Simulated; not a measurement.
Reactions of C₂H₃NSe (`C[Se]C#N`).

Isolated molecules relaxed with PBE0-D4/def2-TZVP; ΔE leaves out vibrations. CCSD(T)/CBS adds triple-zeta CCSD(T) − MP2 to the extrapolated MP2 energy (def2 sets, frozen cores). This one scheme is used for every species, atoms too. No spin–orbit coupling; open shells (•) take unrestricted orbitals. Spin–orbit coupling would lower the free atoms: a little for C; clearly for Se. For Se outer-core shells are correlated without core-valence functions, so the limit isn't a true one: a few kJ/mol of doubt a bond, and 10 to 20 or more in all where bonds break to atoms. Scalar relativity is left out up to krypton. One conformer a species, not always the lowest.

```csv
reaction,MP2/CBS(def2) (kcal/mol),HF/CBS(def2) (kcal/mol),CCSD(T)/CBS(def2) (kcal/mol)
`C[Se]C#N` + `OBO` → `N#COBO` + `C[SeH]`,21.1,14.0,19.3
`C[Se]C#N` + H₂ → `C[SeH]` + `C#N`,-8.1,-15.8,-10.2
`C[Se]C#N` + `C[SiH3]` → `C[SiH2][Se]C#N` + CH₄,-29.6,-25.5,-28.1
`C[Se]C#N` + NH₃ → `N#CN` + `C[SeH]`,7.9,1.3,6.5
`C[Se]C#N` + `[CH3][AlH2]` → `[CH3][AlH][Se]C` + `C#N`,-36.8,-35.3,-36.6
`C[Se]C#N` + `[SiH3][SeH]` → `C[Se][Se][SiH3]` + `C#N`,-11.0,-8.3,-10.6
`C[Se]C#N` → 2 C• + 3 H• + N• + Se•,668.4,434.3,650.1
`C[Se]C#N` + `CO[SiH3]` → `CO[SiH2][Se]C` + `C#N`,-23.8,-20.1,-23.4
`C[Se]C#N` → `N#CC[SeH]`,0.8,-1.7,0.1
`C[Se]C#N` + PH₃ → `C[Se]P` + `C#N`,-11.2,-10.2,-10.8
```

Largest T1 diagnostic: 0.015, for `N#COBO`.

Wall-clock times of runs on species here (2 to 13 atoms): PBE0-D4/def2-TZVP relaxation (20 runs), 0.15 s to 1.9 min each on 2 to 4 threads, plus one NVIDIA H100 GPU for one of the runs; PBE0-D4/def2-TZVP vibrational analysis (17 runs), 0.15 s to 3 min each on 2 to 4 threads. They ran on various AMD EPYC and Arm Neoverse processors (where recorded). Some hosts and some GPUs were shared, so the times are rough. The program was a development build.
